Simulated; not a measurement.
Species: Kr+. Configuration: [Ar] 3d10 4s2 4p5 (the NIST ground configuration). Method: scalar-relativistic Kohn-Sham, B86b exchange with PBE correlation, spin-polarised, spherical densities, finite nucleus; open shells are filled with parallel spins first; Fermi nuclear charge, rms radius 4.1884 fm; computed with a radial shooting solver on a logarithmic mesh with Libxc functionals.

Local quantities along the radius. ELF = 1/(1 + alpha^2) is the electron localisation function; alpha = (tau - tau_W)/tau_unif compares the Pauli kinetic energy density with that of the uniform gas (summed over spins); s = |grad rho|/(2 (3 pi^2)^(1/3) rho^(4/3)) is the reduced gradient; r v_xc is r times the local exchange-correlation potential of spin up (hartree bohr). tau is taken from the large components.

r (bohr)    ELF    alpha       s   r v_xc
0.00208   1.000  0.01987  0.5289  -0.1094
0.002708  1.000  0.02053  0.5002  -0.1262
0.003555  1.000  0.02184  0.4813  -0.1488
0.004629  0.999  0.02394  0.4718  -0.1765
0.006027  0.999  0.02727  0.4708  -0.2105
0.007848  0.999  0.03256  0.4781  -0.2512
0.0103    0.998  0.04158  0.4955  -0.2997
0.01341   0.997  0.05687  0.5235  -0.3520
0.01747   0.993  0.08545  0.5652  -0.4062
0.02293   0.979   0.1466  0.6246  -0.4586
0.02985   0.927   0.2813  0.6950  -0.4995
0.03887   0.739   0.5945  0.7509  -0.5258
0.05102   0.411    1.198  0.7013  -0.5399
0.06644   0.300    1.528  0.4783  -0.5605
0.08651   0.470    1.061  0.2994  -0.6693
0.1126    0.720   0.6231  0.3261  -0.8091
0.1479    0.780   0.5307  0.4710  -0.8843
0.1925    0.568   0.8722  0.6160  -0.8660
0.2507    0.262    1.678  0.4916  -0.8078
0.3291    0.429    1.154  0.2134  -0.9609
0.4285    0.731   0.6063  0.2945   -1.148
0.5579    0.766   0.5524  0.5111   -1.170
0.7323    0.532   0.9375  0.7928   -1.020
0.9536    0.206    1.961  0.8091  -0.8471
1.242     0.399    1.228  0.4766  -0.9117
1.617     0.792   0.5125  0.5966   -1.004
2.122     0.801   0.4990   1.010  -0.9176
2.763     0.574   0.8617   1.794  -0.6991
3.598     0.179    2.142   3.596  -0.5083
4.723     0.015    8.192   9.086  -0.3404
6.15      0.000    50.80   29.39  -0.1750

On this mesh the ELF has minima near r = 0.066, 0.25, 0.95 bohr, which separate the shells, and maxima near 0.15 (0.78), 0.49 (0.78), 1.9 (0.83).

Time and hardware: the calculation behind this took 0.23 s on one thread of Arm Neoverse N1. The host was shared, so the time is rough.
